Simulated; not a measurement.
The numbers below are computed, except where a source is named.
Species: Sg I. Configuration: [Rn] 5f14 6d4 7s2.

Code: a radial shooting solver on a logarithmic mesh with Libxc functionals. Model: Dirac Kohn-Sham, PBEsol, spin-unpolarised, spherical densities, point nucleus; open shells fill j = l - 1/2 first.

Energy parts (eV):
| part | energy |
|---|---|
| total | -1110739.86 |
| kinetic | 1519216.28 |
| electron-nucleus | -3016277.31 |
| Hartree | 403216.86 |
| exchange-correlation | -16895.70 |

Orbitals (lengths in bohr, moments of r in powers of bohr; r(max) is where P^2 peaks; r(90%) holds 90 % of the orbital's charge):
orbital  occ.  eigenvalue (eV)    r(max)  r(90%)
1s1/2       2        -165887.8  0.006026  0.0204
2s1/2       2        -32824.70   0.03828  0.0715
2p1/2       2        -31753.43   0.02593  0.0610
2p3/2       4        -23761.15   0.03693  0.0775
3s1/2       2        -8644.228    0.1095   0.174
3p1/2       2        -8165.521    0.1004   0.167
3p3/2       4        -6256.719    0.1219   0.197
3d3/2       4        -5558.899   0.09255   0.175
3d5/2       6        -5212.259   0.09794   0.183
4s1/2       2        -2382.644    0.2425   0.362
4p1/2       2        -2160.135    0.2376   0.361
4p3/2       4        -1628.497    0.2775   0.418
4d3/2       4        -1295.111    0.2636   0.417
4d5/2       6        -1204.876    0.2742   0.432
4f5/2       6        -765.8132    0.2262   0.419
4f7/2       8        -739.9184    0.2307   0.426
5s1/2       2        -576.8925    0.4876   0.712
5p1/2       2        -482.3397    0.4954   0.735
5p3/2       4        -337.0984    0.5727   0.854
5d3/2       4        -203.2455    0.5985   0.936
5d5/2       6        -182.2409    0.6215   0.976
5f5/2       6         -30.0654    0.6981    1.32
5f7/2       8         -26.3723    0.7127    1.36
6s1/2       2         -89.4651    0.9984    1.53
6p1/2       2         -59.1592     1.067    1.70
6p3/2       4         -34.1029     1.279    2.10
6d3/2       4          -4.0040     1.691    3.62
6d5/2       0          -2.6934     1.822    4.10
7s1/2       2          -6.6107     2.549    4.45
7p1/2       0          -2.0619     3.240    6.32

The highest occupied level is 6d3/2 at -4.004 eV. For comparison, the ionisation energy in NIST's Atomic Spectra Database is 7.8 eV (semi-empirical). In exact Kohn-Sham theory the highest level is minus the ionisation energy, but local and semilocal functionals leave it too shallow, through self-interaction and a potential that decays too fast; potentials with the right tail come closer.

Beside tabulated values, note that spin-unpolarised runs miss the spin-polarisation part of the exchange energy of open shells.

The run behind this took 0.24 s of wall time on one thread (processor not recorded).
